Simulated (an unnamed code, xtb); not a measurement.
One start relaxed at several levels (xtb for GFN2-xTB, else the unnamed code in def2-TZVP; the unnamed code runs restricted): C2H9FSi2 (intended: SMILES CC(F)([SiH3])[SiH3]), force-field geometry of the drawing.

```xyz
14

C      1.4428    -0.2496     0.5698
C      0.1364    -0.4406    -0.1982
F      0.1843    -1.6337    -0.8953
Si    -1.3180    -0.4894     0.9830
Si    -0.1197     0.9607    -1.4163
H      2.3020    -0.2345    -0.1345
H      1.4311     0.7044     1.1404
H      1.5952    -1.0898     1.2807
H     -2.5618    -0.6892     0.2244
H     -1.3935     0.7785     1.7243
H     -1.1414    -1.5996     1.9308
H     -1.3738     0.7484    -2.1541
H      1.0037     0.9961    -2.3643
H     -0.1872     2.2381    -0.6907
```
Charge 0, spin multiplicity 1.

Bonds are judged by distance (1.2 times the sum of covalent radii, 1.32 for bridging hydrogen, 1.5 where pieces are held stiffly; atoms across a flat four-ring of two O, N, S or halogen bridges, and doubly bridged s-block atoms, are not joined).

```
level     first stationary point  lowering from it (kcal/mol)  final structure  point group  C–C bonds (Å)  C–F bonds (Å)  C–Si bonds (Å)  lowest mode (cm⁻¹)  rough cost (core-s, shared machine)
--------  ----------------------  ---------------------------  ---------------  -----------  -------------  -------------  --------------  ------------------  -----------------------------------
GFN2-xTB                 minimum                          0.0       same bonds           Cs          1.522          1.423           1.923                 105                                    -
PBE                      minimum                          0.0       same bonds           Cs          1.524          1.447           1.916                  95                                  500
PBE0                     minimum                          0.0       same bonds           Cs          1.517          1.422           1.904                  95                                 1000
```

GFN2-xTB: Another start of this set ends 44.4 kcal/mol lower at this level (C[C@@H]([SiH3])[SiH2]F; C1).
PBE: Another start of this set ends 17.4 kcal/mol lower at this level (C2H7FSi2 + H2, closest contact H···H 3.25 Å; C1).
PBE0: Another start of this set ends 16.7 kcal/mol lower at this level (C2H7FSi2 + H2, closest contact H···H 3.33 Å; C1).
